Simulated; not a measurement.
`[OH][Zr]([OH])([OH])[Cl]` + `C[O][Zn][CH3]` → `[CH3][Zr]([OH])([OH])[OH]` + `C[O][Zn][Cl]`  (redistribution)

Program: an electronic-structure code. Geometries: PBE0-D4/def2-TZVP. ΔE: electronic, gas phase. CBS: MP2 limit from def2 TZ/QZ plus the TZ coupled-cluster correction, frozen cores. Functionals use def2-TZVPP. B3LYP here is the variant with VWN-RPA as its local correlation; programs differ in this. Elements past krypton have def2 core potentials. For Zr outer-core shells are correlated without core-valence functions, which leaves a few kJ/mol of doubt a bond. Scalar relativity is left out up to krypton. Each species was taken in one conformer, which may not be the lowest.

```csv
level,ΔE (kJ/mol)
B3LYP-D4,80.9
r2SCAN0-D4,78.3
B2PLYP,81.8
SCS-MP2/def2-TZVPP,80.4
```

What does CCSD(T)/CBS give? (An estimate is asked.)

Computed: +70.3 kJ/mol. The listed levels differ from it by 10.6, 8.0, 11.5, 10.1 kJ/mol.

Largest T1 diagnostic among the species: 0.016.

From BLYP to BHLYP (50 % exact exchange), in def2-TZVPP and without D4, ΔE moves by −9.6 kJ/mol. At CCSD(T), def2-SVP lies +15.8 kJ/mol from the extrapolated value and def2-TZVPP +7.6 kJ/mol. In def2-TZVPP, CCSD(T) changes the Hartree–Fock value by +16.7 kJ/mol (the triples alone add +3.9 kJ/mol) and MP2 by +24.4 kJ/mol.

Wall-clock times of runs on species here (7 to 11 atoms): PBE0-D4/def2-TZVPP single point (4 runs), 3.1 to 9 s each on 2 to 4 threads; CCSD(T)/def2-TZVPP single point (2 runs), 6.1 to 6.6 min each on 4 threads. They ran on various AMD EPYC and Arm Neoverse processors. The hosts were shared, so the times are rough. The program was a development build.
